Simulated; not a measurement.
All-electron atom: Rn2+ in [Xe] 4f13 5d9 6s2 6p6 (not the ground configuration).

All-electron calculation, scalar-relativistic Kohn-Sham, r2SCAN, spin-polarised, spherical densities, finite nucleus; open shells are filled with parallel spins first (spin-orbit coupling, left out, can overturn this in heavy ions); meta-GGA in the generalised Kohn-Sham scheme; Fermi nuclear charge, rms radius 5.6915 fm. Program: a radial shooting solver on a logarithmic mesh with Libxc functionals.

Energy parts (eV):
part                       energy
total                  -640528.17
kinetic                 734097.83
electron-nucleus      -1602899.85
Hartree                 239634.70
exchange-correlation    -11360.85

Orbitals (lengths in bohr, moments of r in powers of bohr; r(max) is where P^2 peaks):
orbital  occ.  eigenvalue (eV)       <r^4>    r(max)      <r>
1s up       1        -98721.50   2.787e-07  0.009126  0.01504
1s down     1        -98721.50   2.787e-07  0.009126  0.01504
2s up       1        -18055.49  0.00003938   0.05341  0.06325
2s down     1        -18055.22  0.00003938   0.05341  0.06325
2p up       3        -15320.46  0.00003381   0.04490  0.05800
2p down     3        -15320.23  0.00003381   0.04490  0.05800
3s up       1        -4485.139    0.001397    0.1507   0.1630
3s down     1        -4483.752    0.001396    0.1506   0.1630
3p up       3        -3708.696    0.001598    0.1518   0.1659
3p down     3        -3707.244    0.001597    0.1518   0.1658
3d up       5        -2961.859    0.001231    0.1240   0.1506
3d down     5        -2960.648    0.001230    0.1240   0.1506
4s up       1        -1116.514     0.02912    0.3370   0.3556
4s down     1        -1114.327     0.02915    0.3370   0.3557
4p up       3        -860.2160     0.03925    0.3567   0.3798
4p down     3        -858.1646     0.03930    0.3567   0.3799
4d up       5        -577.3639     0.05067    0.3609   0.3961
4d down     5        -575.3005     0.05077    0.3610   0.3963
4f up       7        -270.5584     0.06636    0.3192   0.4013
4f down     6        -268.3144     0.06667    0.3195   0.4017
5s up       1        -244.4276      0.5855    0.7140   0.7594
5s down     1        -242.7878      0.5858    0.7139   0.7594
5p up       3        -167.7058      0.9573    0.7895   0.8521
5p down     3        -166.0832      0.9605    0.7895   0.8524
5d up       5         -80.7151       2.209    0.9073    1.024
5d down     4         -79.2330       2.250    0.9082    1.027
6s up       1         -46.5844       15.97     1.570    1.725
6s down     1         -46.0958       16.38     1.578    1.737
6p up       3         -28.6841       35.51     1.869    2.094
6p down     3         -28.4934       36.24     1.878    2.105

The highest occupied level is 6p down at -28.493 eV. Spin moment in Bohr magnetons: 2. The density falls to 0.001 e/bohr^3 at r = 3.96 bohr. The electron density at the nucleus is 4.093e+06 e/bohr^3 (large components only). Summed over all electrons, <r^2> = 59.40 bohr^2, which gives a Langevin (diamagnetic) susceptibility term of -47 x 10^-6 cm^3/mol. The spin density at the nucleus is 10.00 e/bohr^3 (1s -0.11, 2s -5.12, 3s -23.73, 4s 20.29, 5s 0.48, 6s 18.20).

Timing: the calculation behind this took 0.28 s (wall time) on one thread (processor not recorded).
